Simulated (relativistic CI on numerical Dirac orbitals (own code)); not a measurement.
# Slater and spin-orbit integrals, Cn67+

These numbers are calculated, not measured: Dirac-Coulomb-Breit CI, KLI orbitals optimised for each configuration, a model potential for QED, unscaled Slater integrals (own radial code, finite nucleus).

Slater integrals F^k, G^k are unscaled and averaged over j, outside the closed core [Ar] 3d10; ζ comes from projecting the Hamiltonian with its Breit term on Σ l·s of the shell.

- 4s²4p⁶4d⁹: ζ(4d) = 486500 cm⁻¹; <r>(4d) = 0.239, <r^2>(4d) = 0.06556 (bohr units).
- 4s²4p⁶4d⁸4f: F^2(4d,4d) = 413990, F^4(4d,4d) = 281710, ζ(4d) = 486130, F^2(4d,4f) = 419870, F^4(4d,4f) = 271400, G^1(4d,4f) = 400940, G^3(4d,4f) = 284760, G^5(4d,4f) = 211770, ζ(4f) = 109790 cm⁻¹; <r>(4d) = 0.2391, <r^2>(4d) = 0.06563, <r>(4f) = 0.2185, <r^2>(4f) = 0.05387 (bohr units).
- 4s²4p⁵4d¹⁰: ζ(4p) = 4.7032e+06 cm⁻¹; <r>(4p) = 0.2348, <r^2>(4p) = 0.06306 (bohr units).

Task: Give the Racah parameters of the d shell in 4s²4p⁶4d⁸4f.

Result: B = F²/49 − 5F⁴/441 = 5255 cm⁻¹ and C = 35F⁴/441 = 22358 cm⁻¹.

Averages of the first 10 configurations, taken without configuration mixing, which lowers the lowest level and can move excited configurations by several eV; other configurations of the list can lie among them:

```tsv
Configuration	Parity	States	Average energy above the lowest level (eV)
4s²4p⁶4d⁹	even	10	62.5
4s²4p⁶4d⁸4f	odd	630	540.2
4s²4p⁵4d¹⁰	odd	6	805.4
4s²4p⁵4d⁹4f	even	840	1278.8
4s4p⁶4d¹⁰	even	2	1628.3
4s4p⁶4d⁹4f	odd	280	2101.7
4s²4p⁶4d⁸5s	even	90	1381.2
4s²4p⁶4d⁷4f5s	odd	3360	1857.8
4s²4p⁶4d⁸5p	odd	270	1742.4
4s²4p⁶4d⁸5d	even	450	2072.6
```

Run time: the calculation behind this needed 3.1 s of wall time on one thread of Arm Neoverse N1. The host was shared with other jobs.
